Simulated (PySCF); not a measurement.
Q: Write Cartesian coordinates for `CCCN/N=C/C(F)(F)F` as optimised with PBE0-D3(BJ)/def2-SVP.

A: 
```
atom  x, y, z in Å
C1    -3.121    0.774    0.012
C2    -1.801    0.179    0.474
C3    -0.998   -0.428   -0.671
N4     0.272   -0.987   -0.279
N5     1.279   -0.173   -0.079
C6     2.349   -0.563    0.497
C7     3.493    0.384    0.645
F8     4.556   -0.022   -0.070
F9     3.901    0.435    1.923
F10    3.192    1.616    0.260
H11   -3.762    0.014   -0.463
H12   -3.684    1.203    0.853
H13   -2.961    1.577   -0.725
H14   -1.981   -0.596    1.240
H15   -1.179    0.953    0.956
H16   -1.578   -1.227   -1.164
H17   -0.793    0.337   -1.436
H18    0.274   -1.897    0.185
H19    2.511   -1.581    0.887
```

Any rigid rotation of these coordinates is as good. Atoms count from 1 in this order. N4 (nitrogen bonded to C, N and H) has angles 118.9°, 118.5° and 118.1°, sum 355.5°, 0.15 Å off the plane of its three neighbours. N5 (C=N nitrogen) is bent (angle 121.5°). Of the pairs four or more bonds apart, H18···H19 is among the closest relative to their van der Waals radii: 2.37 Å, 99 % of the sum of Bondi's values. The C–N distances run from 1.277 Å (N5=C6, drawn double) to 1.442 Å (C3–N4, drawn single), a spread of 0.165 Å.

Bonds between heavy atoms (Å): C1–C2 1.520, C2–C3 1.525, C3–N4 1.442, N4–N5 1.310, N5=C6 1.277, C6–C7 1.492, C7–F8 1.344, C7–F9 1.343, C7–F10 1.326.

The calculation used PySCF 2.14.0, PBE0-D3(BJ)/def2-SVP geometry optimisation, gas phase.

Point group: C1 (no symmetry element, even within 0.4 Å). Not checked by PBE0-D3(BJ)/def2-SVP frequencies. The numbers are those of one conformer (C1–C2–C3–N4 179°, C2–C3–N4–N5 -79°, C3–N4–N5–C6 167°).

Cost: the PBE0-D3(BJ)/def2-SVP geometry optimisation behind this (19 atoms in its input) took 3.3 min of wall time on one thread of AMD EPYC 9R45, with a peak memory of 0.79 GiB. The host was shared with other jobs, which can slow a run.
